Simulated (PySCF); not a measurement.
## Substituent chemical shifts

Parent skeleton `[CH3:1][CH:2]1[CH2:3][CH2:4][SiH2:5]1`; one hydrogen on atom 3 is replaced by X. Hydrogens on one atom are averaged.

- geometry from GFN2-xTB
- NMR shieldings at PBE0/pcSseg-1/GIAO
- run in PySCF 2.14
- rapidly exchanging positions averaged, no relativistic terms, no solvent, one conformer

References, each an isolated molecule treated in the same way: 13C, 29Si, 1H against TMS.

**Question.** Give δ (ppm) for X = CHCl2, N=CH2, CH3, CF=CF2, allyl, CF3, OCF3, N(SiH3)2.

**Answer.** 
```tsv
X	SMILES	C1	C2	C3	C4	Si5	H(C1)	H(C2)	H(C3)	H(C4)
CHCl2	C[C@@H]1[SiH2]C[C@@H]1C(Cl)Cl	14.9	26.9	51.0	11.4	-28.4	1.26	2.24	2.88	1.67
N=CH2	C=N[C@@H]1C[SiH2][C@@H]1C	16.5	31.0	76.0	19.2	-28.8	0.99	2.08	3.86	1.37
CH3	C[C@@H]1C[SiH2][C@@H]1C	14.1	25.2	33.9	16.5	-38.5	1.20	1.78	2.60	1.33
CF=CF2	C[C@@H]1[SiH2]C[C@@H]1C(F)=C(F)F	17.5	27.7	39.7	11.9	-28.3	1.18	2.33	3.37	1.64
allyl	C=CC[C@@H]1C[SiH2][C@H]1C	22.7	30.1	44.0	13.5	-41.0	1.18	1.50	1.84	1.24
CF3	C[C@@H]1[SiH2]C[C@H]1C(F)(F)F	21.6	23.5	47.0	6.1	-36.4	1.33	2.15	2.48	1.53
OCF3	C[C@@H]1[SiH2]C[C@H]1OC(F)(F)F	19.2	34.0	84.3	16.1	-50.8	1.37	2.31	4.46	1.89
N(SiH3)2	C[C@@H]1[SiH2]C[C@@H]1N([SiH3])[SiH3]	11.7	29.0	54.0	19.4	-47.5	1.26	2.17	3.68	2.00
```

**Question.** Which position responds most, and to which substituents?

**Answer.** C3: from 33.9 ppm with CH3 to 84.3 ppm with OCF3.

Cost: 8 timed runs behind this (PBE0/pcSseg-1 NMR shielding; inputs of 18 to 23 atoms) took 53 s to 3.4 min of wall time each (median 2.1 min), on one thread of Arm Neoverse V1 or Intel Xeon at 2.5 GHz. The hosts were shared with other jobs.
